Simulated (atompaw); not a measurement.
Scattering properties, PAW (atompaw) potential for Ge (Z = 32)

atompaw 4.2.0.5 input, output lines left out:

```
Ge 32
LDA-PW scalarrelativistic loggrid 1500 logderivrange -3 5 201
4 4 3 0 0 0
4 0 1.75
4 1 2.25
0 0 0
c
c
c
v
c
c
v
c
2
2.30 1.70 2.20 1.60
y
-0.45
n
y
2.2
n
y
0.2
y
2.1
n
custom rrkj gramschmidtortho sinc
3 -0.5 troulliermartins
2.30
2.30
2.30
2.30
2.30
2.30
```

The phase is arctan(r·u′/u) with u = r·R(r), unwrapped; energies in Ry, scanned from -3 to 5 Ry. A pole is an energy at which the radial function vanishes at the test radius. The pseudo phase is shifted by a multiple of π to meet the all-electron one at the reference energy, and phase errors are pseudo minus all-electron; the curves can meet again beyond the range given. Levels narrower than the energy grid can be missing from the lists of poles.

Problem. For each channel, where are the poles, and over which energies does the pseudopotential scatter like the atom?

Solution.

| channel | radius (bohr) | reference energy (Ry) | poles, all-electron | poles, pseudo | unbroken range about the reference energy with phases within 0.05 rad | phase error 1 Ry above the reference energy (rad) |
| --- | --- | --- | --- | --- | --- | --- |
| s | 2.31 | -0.90 | 0.63 | 0.63, 4.93 | below 3.0 | -0.000 |
| p | 2.31 | -0.31 | 1.92 | 1.92 | the whole range | -0.000 |
| d | 2.31 | 0.20 | -2.16, 4.20 | 3.20 | -1.9 to 3.0 | -0.009 |

Phases in the s channel:

```
E (Ry)  all-electron  pseudo
 -3.00         1.216   1.216
 -2.76         1.183   1.183
 -2.52         1.139   1.139
 -2.28         1.079   1.079
 -2.04         0.992   0.992
 -1.80         0.853   0.853
 -1.56         0.613   0.613
 -1.32         0.180   0.180
 -1.08        -0.424  -0.424
 -0.84        -0.897  -0.897
 -0.60        -1.163  -1.163
 -0.36        -1.315  -1.315
 -0.12        -1.411  -1.411
  0.12        -1.478  -1.478
  0.36        -1.527  -1.528
  0.60        -1.567  -1.567
  0.84        -1.599  -1.600
  1.08        -1.628  -1.629
  1.32        -1.654  -1.655
  1.56        -1.679  -1.681
  1.80        -1.703  -1.706
  2.04        -1.727  -1.732
  2.28        -1.753  -1.762
  2.52        -1.780  -1.795
  2.76        -1.812  -1.836
  3.00        -1.848  -1.889
  3.24        -1.891  -1.967
  3.48        -1.945  -2.097
  3.72        -2.015  -2.366
  3.96        -2.110  -3.059
  4.20        -2.247  -3.997
  4.44        -2.454  -4.412
  4.68        -2.765  -4.596
  4.92        -3.182  -4.707
```

Timing: the atompaw run behind this needed 7.8 s on one thread (processor not recorded).
